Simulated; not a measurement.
`F[SiH2][CH2][AlH2]` + H₂ → `[AlH3]` + `C[SiH2]F`  (hydrogenolysis of the Al–C bond)

Gas-phase electronic energies from the program, PBE0-D4/def2-TZVP geometries. CCSD(T)/CBS adds triple-zeta CCSD(T) − MP2 to the extrapolated MP2 energy (def2 sets, frozen cores). This one scheme is used for every species. DFT in def2-TZVPP. B3LYP here is the variant with VWN-RPA as its local correlation; programs differ in this. One conformer a species, not always the lowest.

`F[SiH2][CH2][AlH2]`:

Cartesian coordinates in Å:
```
F 2.051 1.010 1.616
Si 0.968 -0.043 1.074
C 0.030 0.641 -0.355
Al -1.339 -0.511 -1.140
H 1.716 -1.266 0.687
H 0.063 -0.351 2.211
H -0.458 1.566 -0.025
H 0.752 0.888 -1.142
H -2.832 -0.429 -0.611
H -0.951 -1.504 -2.314
```

H₂:

Cartesian coordinates in Å:
```
H 0.002 0.023 0.372
H -0.002 -0.023 -0.372
```

`[AlH3]`:

Z-matrix (Å, degrees):
```
Al
H 1 1.586
H 1 1.586 2 120.0
H 1 1.586 2 120.0 3 -179.9
```

`C[SiH2]F`:

Z-matrix (Å, degrees):
```
C
Si 1 1.853
H 1 1.094 2 110.1
H 1 1.092 2 111.0 3 -119.6
H 1 1.092 2 111.1 3 119.7
F 2 1.604 1 109.4 3 179.8
H 2 1.485 1 111.5 3 61.3
H 2 1.485 1 111.5 3 -61.7
```

Is it downhill or uphill in electronic energy at CCSD(T)/CBS, and by how much? (Estimate.)

The calculation gave: Nearly level: ΔE = -0.4 kcal/mol.

What do these levels give: LDA (SPW92), B97M-V, B3LYP-D4, r2SCAN0-D4, BHLYP-D4, PBE-QIDH, r2SCAN, r2SCANh, r2SCAN0, CAM-B3LYP, CCSD/def2-SVP, CCSD/CBS(def2)? (Best estimate.)

Computed: LDA (SPW92) 0.1, B97M-V -3.7, B3LYP-D4 -1.6, r2SCAN0-D4 -0.6, BHLYP-D4 -2.6, PBE-QIDH -1.1, r2SCAN -0.1, r2SCANh -0.5, r2SCAN0 -1.0, CAM-B3LYP -3.7, CCSD/def2-SVP -4.5, CCSD/CBS(def2) -1.7 kcal/mol.

Largest T1 diagnostic among the species: 0.011.

In def2-TZVPP, CCSD(T) changes the Hartree–Fock value by +6.5 kcal/mol (the triples alone add +1.3 kcal/mol) and MP2 changes it by +8.0 kcal/mol. From PBE to PBE0 (25 % exact exchange), in def2-TZVPP and without D4, ΔE moves by −0.8 kcal/mol. The D4 term adds +1.9 kcal/mol with B3LYP and +1.1 kcal/mol with PBE0; it sums over pairs of atoms, weighted by their polarisabilities, and B3LYP, whose exchange is more repulsive, gets the larger term.

Wall-clock times of runs on species here (2 to 10 atoms): CCSD(T)/def2-SVP single point (4 runs), 0.1 to 3.6 s each on 2 threads; PBE0-D4/def2-TZVPP single point (4 runs), 0.05 to 4.3 s each on 2 threads; CCSD(T)/def2-TZVPP single point (4 runs), 0.1 s to 1.9 min each on 2 threads, plus one NVIDIA H100 GPU for one of the runs; r2SCAN0-D4/def2-TZVPP single point (4 runs), 0.15 to 7.5 s each on 2 threads; B97M-V/def2-TZVPP single point (4 runs), 0.15 to 13 s each on 2 threads; PBE0-D4/def2-TZVP vibrational analysis (4 runs), 0.15 s to 2.9 min each on 2 threads. They ran on AMD EPYC 7R13 or Arm Neoverse V1 (where recorded). Some hosts and some GPUs were shared, and the program was a development build.
